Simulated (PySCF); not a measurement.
C 1s core levels and what the atom is bonded to

Gas-phase molecules, one conformer each, relaxed by PBE0-D3(BJ)/def2-SVP with no frequency check. Core levels by delta-SCF with SCAN, pcX-2 on the ionised atom and pcseg-1 elsewhere, spin-free X2C; energies from the vacuum level.

```json
{"structure (SMILES)": "[SiH3][CH2][GeH]([Cl])[GeH3]", "C bonded to": "1 Ge + 1 Si + 2 H", "mean electronegativity of these (Pauling)": "2.08", "C 1s (eV)": "290.18"}
{"structure (SMILES)": "CC([SiH3])[SiH3]", "C bonded to": "1 C + 2 Si + 1 H", "mean electronegativity of these (Pauling)": "2.14", "C 1s (eV)": "289.99"}
{"structure (SMILES)": "F[SiH2][CH]([GeH3])N[SiH3]", "C bonded to": "1 Ge + 1 N + 1 Si + 1 H", "mean electronegativity of these (Pauling)": "2.29", "C 1s (eV)": "291.01"}
{"structure (SMILES)": "COC([SiH3])S[SiH3]", "C bonded to": "1 O + 1 S + 1 Si + 1 H", "mean electronegativity of these (Pauling)": "2.53", "C 1s (eV)": "292.23"}
{"structure (SMILES)": "Cl[CH]([GeH3])[O][GeH3]", "C bonded to": "1 Cl + 1 Ge + 1 O + 1 H", "mean electronegativity of these (Pauling)": "2.70", "C 1s (eV)": "?"}
{"structure (SMILES)": "[SiH3]NC(O[SiH3])O[SiH3]", "C bonded to": "1 N + 2 O + 1 H", "mean electronegativity of these (Pauling)": "3.03", "C 1s (eV)": "294.76"}
{"structure (SMILES)": "CC(F)O[SiH3]", "C bonded to": "1 C + 1 F + 1 O + 1 H", "mean electronegativity of these (Pauling)": "3.04", "C 1s (eV)": "294.77"}
{"structure (SMILES)": "FC(F)([SiH3])C[SiH3]", "C bonded to": "1 C + 2 F + 1 Si", "mean electronegativity of these (Pauling)": "3.10", "C 1s (eV)": "294.83"}
{"structure (SMILES)": "CC(Cl)(Cl)C(F)(F)F", "C bonded to": "1 C + 3 F", "mean electronegativity of these (Pauling)": "3.62", "C 1s (eV)": "298.84"}
```

Problem. Fit a straight line to the complete rows and predict the core level of C in Cl[CH]([GeH3])[O][GeH3], bonded to 1 Cl + 1 Ge + 1 O + 1 H.

Solution. E = 278.399 + 5.47·χ (8 points, rms 0.35 eV, correlation 0.992). At 2.70 this gives 293.17 eV; the calculation itself gave 293.14 eV, so the fit is off by 0.03.

For scale, for Cl[CH]([GeH3])[O][GeH3]: run time: 26 s on 1 thread of Arm Neoverse V1 (aarch64), shared host, peak memory 0.68 GiB, launched as `OMP_NUM_THREADS=1 python cluster_run.py task.json out`.
